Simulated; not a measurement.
Reactions of ClH3SSi2, SMILES `Cl[SiH]1[SiH2]S1`.

Program: an electronic-structure code. Geometries: PBE0-D4/def2-TZVP. ΔE: electronic, gas phase. CCSD(T)/CBS adds triple-zeta CCSD(T) − MP2 to the extrapolated MP2 energy (def2 sets, frozen cores). This one scheme is used for every species, atoms too. Open shells (•) are unrestricted, without spin–orbit coupling. Spin–orbit coupling would lower the free atoms: a little for Cl, S, Si. One conformer a species, not always the lowest.

(1) Order these by ΔE at CCSD(T)/CBS, lowest first. (Best estimate.)
A. `Cl[SiH]1[SiH2]S1` + H₂ → `[SiH2]1[SiH2]S1` + HCl
B. `Cl[SiH]1[SiH2]S1` + CH₄ → `C[SiH]1[SiH2]S1` + HCl
C. `Cl[SiH]1[SiH2]S1` + H₂O → `O[SiH]1[SiH2]S1` + HCl
D. `Cl[SiH]1[SiH2]S1` + `[NH2][AlH2]` → `[NH2][AlH][SiH]1[SiH2]S1` + HCl
E. `Cl[SiH]1[SiH2]S1` + H–F → `F[SiH]1[SiH2]S1` + HCl
F. `Cl[SiH]1[SiH2]S1` + NH₃ → `N[SiH]1[SiH2]S1` + HCl
G. `Cl[SiH]1[SiH2]S1` → Cl• + 3 H• + S• + 2 Si•

Largest T1 diagnostic: 0.014, for `[NH2][AlH][SiH]1[SiH2]S1`.

Results:

(1) E (-30.5 kJ/mol), C (+2.2 kJ/mol), F (+40.0 kJ/mol), D (+63.0 kJ/mol), A (+74.3 kJ/mol), B (+94.7 kJ/mol), G (+2129.8 kJ/mol).

Wall-clock times of runs on species here: PBE0-D4/def2-TZVP vibrational analysis (13 runs), 0.15 s to 3.6 min each. They ran on 2 threads of various AMD EPYC, Arm Neoverse and Intel Xeon processors (where recorded). Some shared hosts; development build.
